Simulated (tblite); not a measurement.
All values are computed: GFN2-xTB (tblite) harmonic vibrations without scaling, gas phase. The method is semi-empirical: single wavenumbers can be off by several per cent or more. Modes of hydrogen on silicon and sulfur can be 10 to 20 % off. One conformer each. Thermal functions are those of the rigid rotor and harmonic oscillator, without mixing of conformers.

Task: Order these by their zero-point energy, highest first (kcal/mol).
A. `O=CC[SiH2]O`
B. `CC([Si@H](F)S)(C)CS`
C. `FC[C@H]([SiH3])C(Cl)Cl`
D. `O=CC[SiH2]C(Cl)(Cl)Cl`

Result: B (87.6), C (56.5), A (47.4), D (43.9).

```json
{"SMILES": "CC(C)(CS)[Si@H](F)S", "atoms": "19", "mass (u)": "170.01", "symmetry number": "1", "modes under 300 cm⁻¹": "11", "ZPE (kcal/mol)": "87.6", "S translation (cal/(mol K))": "41.3", "S rotation": "30.4", "S vibration": "39.1", "S": "110.8", "Cp": "45.3"}
{"SMILES": "FC[C@H]([SiH3])C(Cl)Cl", "atoms": "14", "mass (u)": "159.97", "symmetry number": "1", "modes under 300 cm⁻¹": "7", "ZPE (kcal/mol)": "56.5", "S translation (cal/(mol K))": "41.1", "S rotation": "29.8", "S vibration": "26.4", "S": "97.3", "Cp": "34.9"}
{"SMILES": "O=CC[SiH2]O", "atoms": "11", "mass (u)": "90.01", "symmetry number": "1", "modes under 300 cm⁻¹": "4", "ZPE (kcal/mol)": "47.4", "S translation (cal/(mol K))": "39.4", "S rotation": "26.3", "S vibration": "14.8", "S": "80.5", "Cp": "25.9"}
{"SMILES": "O=CC[SiH2]C(Cl)(Cl)Cl", "atoms": "13", "mass (u)": "189.92", "symmetry number": "1", "modes under 300 cm⁻¹": "10", "ZPE (kcal/mol)": "43.9", "S translation (cal/(mol K))": "41.7", "S rotation": "30.9", "S vibration": "37.0", "S": "109.6", "Cp": "38.9"}
```

Entropies and Cp are for 298.15 K and 1 bar.

Run times: 4 timed runs behind this (GFN2-xTB harmonic vibrations; inputs of 11 to 19 atoms) needed 0.34 to 1.6 s of wall time each, on one thread of Arm Neoverse N1 or Arm Neoverse V1. The hosts were shared with other jobs.
